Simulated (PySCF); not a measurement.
Species: C3H10BN.
Atom-mapped SMILES: `[BH3-:1][NH2+:2][CH:3]1[CH2:4][CH2:5]1` (hydrogens: H6, H7, H8 on B1; H9, H10 on N2; H11 on C3; H12, H13 on C4; H14, H15 on C5)

Method: PBE0-D3(BJ)/def2-SVP geometry optimisation, gas phase in PySCF 2.14.0; density fitting, grid level 1; the optimiser is geomeTRIC in internal coordinates, started from a GFN2-xTB structure with every atom displaced at random (about 0.01 Å).

At the end of the run (lengths in Å): B1–H8 1.224, C3–C4 1.486, B1–H7 1.226, C5–H14 1.093, C3–H11 1.093, C4–H12 1.092, N2–C3 1.454, B1–N2–C3 115.3°, C4–C3–C5 60.6°, N2–C3–C4 118.8°, N2–C3–C5 120.6°, B1–N2–C3–C4 -86°, N2–C3–C4–C5 -111°, N2–C3–C5–C4 108°, H9–N2–C3–C4 152°, H11–C3–N2–B1 56°.

**Question.** These geometries were met on the way; a selection of coordinates is given. Order them by energy above the end point, lowest first.
A. B1–H8 1.235, C3–C4 1.489, B1–H7 1.229, C5–H14 1.100, C3–H11 1.096, C4–H12 1.098, N2–C3 1.454, B1–N2–C3 115.3°, C4–C3–C5 60.4°, N2–C3–C4 117.1°, N2–C3–C5 121.6°, B1–N2–C3–C4 -83°, N2–C3–C4–C5 -113°, N2–C3–C5–C4 105°, H9–N2–C3–C4 155°, H11–C3–N2–B1 56°
B. B1–H8 1.222, C3–C4 1.487, B1–H7 1.225, C5–H14 1.091, C3–H11 1.091, C4–H12 1.090, N2–C3 1.454, B1–N2–C3 115.5°, C4–C3–C5 60.5°, N2–C3–C4 118.6°, N2–C3–C5 121.1°, B1–N2–C3–C4 -85°, N2–C3–C4–C5 -112°, N2–C3–C5–C4 108°, H9–N2–C3–C4 153°, H11–C3–N2–B1 57°
C. B1–H8 1.165, C3–C4 1.531, B1–H7 1.183, C5–H14 1.055, C3–H11 1.068, C4–H12 1.068, N2–C3 1.432, B1–N2–C3 113.1°, C4–C3–C5 58.7°, N2–C3–C4 119.5°, N2–C3–C5 120.3°, B1–N2–C3–C4 -92°, N2–C3–C4–C5 -110°, N2–C3–C5–C4 108°, H9–N2–C3–C4 147°, H11–C3–N2–B1 52°

**Answer.** B (0.002 eV), A (0.016 eV), C (0.184 eV).

```json
{"step": "3", "E above end (eV)": "0.002", "rms distance from the end, all atoms (Å)": "0.010", "largest force (eV/Å)": "0.159", "rms shift of all bonds from the end (Å)": "0.001"}
{"step": "1", "E above end (eV)": "0.016", "rms distance from the end, all atoms (Å)": "0.043", "largest force (eV/Å)": "0.561", "rms shift of all bonds from the end (Å)": "0.005"}
{"step": "0", "E above end (eV)": "0.184", "rms distance from the end, all atoms (Å)": "0.068", "largest force (eV/Å)": "2.223", "rms shift of all bonds from the end (Å)": "0.028"}
```

Rows stand in the order of the answer.

The PBE0-D3(BJ)/def2-SVP geometry optimisation behind this (15 atoms in its input) took 39 s on one thread of Intel Xeon Platinum 8488C, with a peak memory of 0.51 GiB. The host was shared with other jobs, which can slow a run.
